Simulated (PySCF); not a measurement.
**Question.** What does the PBE0-D3(BJ)/def2-SVP structure of `C=CCN(/N=C\C)[SiH](C)C` look like in three dimensions?

**Answer.** 
```
atom  x, y, z in Å
C1     3.2882   -0.8447    1.1714
C2     2.1401   -1.3142    0.6835
C3     1.4314   -0.7735   -0.5229
N4    -0.0058   -0.5997   -0.3375
N5    -0.6100   -1.8092   -0.1457
C6    -1.8563   -1.9882   -0.3651
C7    -2.8632   -1.0435   -0.9387
Si8   -0.5800    0.9757    0.2531
C9     0.6779    1.7264    1.4260
C10   -0.8771    2.1863   -1.1532
H11    3.7998    0.0097    0.7140
H12    3.7668   -1.2955    2.0450
H13    1.6400   -2.1687    1.1531
H14    1.5845   -1.4600   -1.3751
H15    1.8684    0.1922   -0.8265
H16   -2.1955   -3.0116   -0.1563
H17   -3.5413   -1.5960   -1.6070
H18   -2.3721   -0.2507   -1.5227
H19   -3.4882   -0.5616   -0.1701
H20   -1.8420    0.7101    1.0024
H21    0.2670    2.6588    1.8463
H22    0.9096    1.0424    2.2552
H23    1.6236    1.9760    0.9214
H24   -1.6536    1.8411   -1.8515
H25    0.0510    2.3341   -1.7285
H26   -1.1852    3.1676   -0.7575
```

Orientation and origin are arbitrary. Atoms count from 1 in this order. The C–N distances run from 1.278 Å (N5=C6, drawn double) to 1.459 Å (C3–N4, drawn single), a spread of 0.181 Å. Si8 (SiH silicon) is tetrahedral (angles from 106.4° to 111.9°). N5 (C=N nitrogen) is bent (angle 122.1°). Of the pairs four or more bonds apart, Si8···H18 is among the closest relative to their van der Waals radii: 2.81 Å, 85 % of the sum of Bondi's values.

Bonds between heavy atoms (Å): C1=C2 1.333, C2–C3 1.500, C3–N4 1.459, N4–N5 1.366, N5=C6 1.278, C6–C7 1.495, N4–Si8 1.778, Si8–C9 1.877, Si8–C10 1.879.

Method: PBE0-D3(BJ)/def2-SVP geometry optimisation, gas phase (PySCF).

Point group: C1 (no symmetry element, even within 0.4 Å). Whether it is a minimum is left open (no frequencies). One conformer, not necessarily the lowest (C1–C2–C3–N4 -135°, C2–C3–N4–N5 -65°, C3–N4–N5–C6 -158°, C3–N4–Si8–C9 -33°).

Time: 11 min; peak memory 1.0 GiB. Hardware: one thread, Arm Neoverse V2 (aarch64), shared host. That covers the optimisation of the geometry.
